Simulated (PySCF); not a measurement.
## Worked example: the barrier

An elementary step of CH8OSi2, closed shell (Si₂H₄ ([SiH][SiH3]) + CH₄O ([CH3][OH]) → CH₈OSi₂ ([CH3][O][SiH2][SiH3]); bonds formed: Si1–H3; dative contacts that become bonds: Si1–O4; bonds broken: H3–O4). “Start” is the structure reached by relaxing down from the saddle towards the reactants; PBE0-D4/def2-TZVP structures. The saddle:

```
atom    x (Å)    y (Å)    z (Å)
 Si1  -1.3995  -0.4777   0.1242
 Si2   0.5498  -1.7941   0.1265
  H3  -1.6854   0.9168  -0.6665
  O4  -0.8889   1.3337   0.2186
  C5   0.3772   1.6989  -0.3076
  H6  -1.9716  -0.6914   1.4925
  H7   1.3943  -1.5290  -1.0712
  H8   1.4077  -1.6364   1.3373
  H9   0.0917  -3.2108   0.0646
 H10   0.5401   1.2568  -1.2970
 H11   0.4226   2.7851  -0.3892
 H12   1.1618   1.3479   0.3678
```

Program: PySCF 2.14 with density fitting (its default auxiliary sets; JK sets also for MP2 and CCSD(T)). Basis: def2-TZVPP and def2-QZVPP. Cores are frozen in the correlated methods.

Energies in eV:

| quantity | saddle | start |
| --- | --- | --- |
| Hartree–Fock, triple zeta (X = 3) | -18917.13122 | -18918.74134 |
| Hartree–Fock, quadruple zeta (X = 4) | -18917.77420 | -18919.37185 |
| MP2 correlation, X = 3 | -18.96700 | -18.28475 |
| MP2 correlation, X = 4 | -20.23885 | -19.55040 |
| CCSD(T) correlation, X = 3 | -21.29694 | -20.72805 |

**Question.** Work out the barrier at the basis limit: extrapolate Hartree–Fock as E(X) = E∞ + A exp(−7.88 √X) and the MP2 correlation as E(X) = E∞ + B X^−2.97 (the exponents that Neese and Valeev fitted for def2-TZVPP and QZVPP), then add CCSD(T) − MP2 in triple zeta.

**Answer.** Each step is linear, so take the differences first (saddle − start): Hartree–Fock 1.61012 (X = 3) and 1.59765 (X = 4); MP2 correlation -0.68225 and -0.68845; CCSD(T) correlation -0.56889.
Two points give E∞ = E(4) + w [E(4) − E(3)], with w = 1/(exp(7.88 (2 − √3)) − 1) = 0.1377 for Hartree–Fock and w = 1/((4/3)^2.97 − 1) = 0.7407 for the correlation.
Hartree–Fock: 1.59765 + 0.1377 × (-0.01247) = 1.5959 eV.
MP2 correlation: -0.68845 + 0.7407 × (-0.00620) = -0.6930 eV.
CCSD(T) − MP2: -0.56889 − (-0.68225) = 0.1134 eV.
Sum: 1.5959 + (-0.6930) + 0.1134 = 1.0163 eV, or 23.44 kcal/mol. Plain CCSD(T) in triple zeta gives 1.0412 eV, so the larger basis shifts the result by -0.0249 eV.

The T1 diagnostic stays at or below 0.016. The restricted Hartree–Fock reference is unstable towards an unrestricted one at one or more of these structures.

Losses and insertions of silylenes and their heavier kin drive the gas-phase chemistry of silicon and germanium vapour deposition.

Labels in which every atom is bracketed show which atoms are joined, not bond orders.

For scale, one of the runs: CCSD(T)/def2-TZVPP, 258 basis functions, launched by `OMP_NUM_THREADS=4 python run.py`. Time: 31 min of wall clock on 4 CPU threads of an Intel Xeon; the host was shared. Peak host memory: 5.5 GiB.
